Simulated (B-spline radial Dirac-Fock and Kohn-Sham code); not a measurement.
## Cm²¹⁺: scattering cross sections and density moments

System: Cm²¹⁺, 1s2 2s2 2p6 3s2 3p6 3d10 4s2 4p6 4d10 4f14 5s2 5p6 5d7.

Input file task.json (cfg lists n, l and occupation; rrms is the nuclear radius in fm):

```json
{"items": [{
  "Z": 96,
  "q": 21,
  "cfg": [[1, 0, 2], [2, 0, 2], [2, 1, 6], [3, 0, 2], [3, 1, 6], [3, 2, 10], [4, 0, 2], [4, 1, 6], [4, 2, 10], [4, 3, 14], [5, 0, 2], [5, 1, 6], [5, 2, 7]],
  "A": 247,
  "rrms": 5.8153,
  "do": ["scatter"],
  "s": [0.0, 0.07, 0.08, 0.1, 0.12, 0.15, 0.18, 0.21, 0.26, 0.31, 0.37, 0.45, 0.54, 0.65, 0.79, 0.95, 1.15, 1.38, 1.67, 2.01, 2.43, 2.93, 3.54],
  "pz": [0, 0.1, 0.2, 0.3, 0.4, 0.5, 0.6, 0.8, 1.0, 1.2, 1.4, 1.6, 1.8, 2.0, 2.5, 3.0, 4.0, 5.0, 7.0, 10.0, 15.0, 20.0, 30.0, 40.0, 60.0, 100.0],
  "hv_scatter": [2000, 8047.8, 10000, 20000, 100000, 200000, 500000, 1000000]
}]}
```

Run with: `python xray_run.py task.json out`

Calculated with a radial atomic solver, using configuration-average Dirac-Fock orbitals.

```
Sum of ⟨r⟩                          : 23.54 bohr
Sum of ⟨r²⟩                         : 12.24 bohr²
Sum of ⟨1/r⟩                        : 833.18 per bohr
Langevin diamagnetic susceptibility : -9.69 × 10⁻⁶ cm³/mol
Lamb shielding (α²/3)Σ⟨1/r⟩         : 14790 ppm
```

Coherent scattering is the Thomson cross section weighted by f₀², without anomalous dispersion; incoherent scattering is Klein-Nishina weighted by S. The Lamb formula is the non-relativistic shielding expression. Electron correlation is left out. A dash stands where the photon energy is too low for the impulse approximation behind that column.

| hν (keV) | coherent (b) | incoherent (b) | incoherent per electron (b) |
| --- | --- | --- | --- |
| 2 | 3629 | – | – |
| 8.0478 | 2526 | 6.145 | 0.0819 |
| 10 | 2178 | 8.014 | 0.107 |
| 20 | 1120 | 15.56 | 0.208 |
| 100 | 109.2 | 28.81 | 0.384 |
| 200 | 33.07 | 27.15 | 0.362 |
| 500 | 6.205 | 20.85 | 0.278 |
| 1000 | 1.651 | 15.58 | 0.208 |

Incoherent scattering overtakes coherent scattering between 200 and 500 keV.
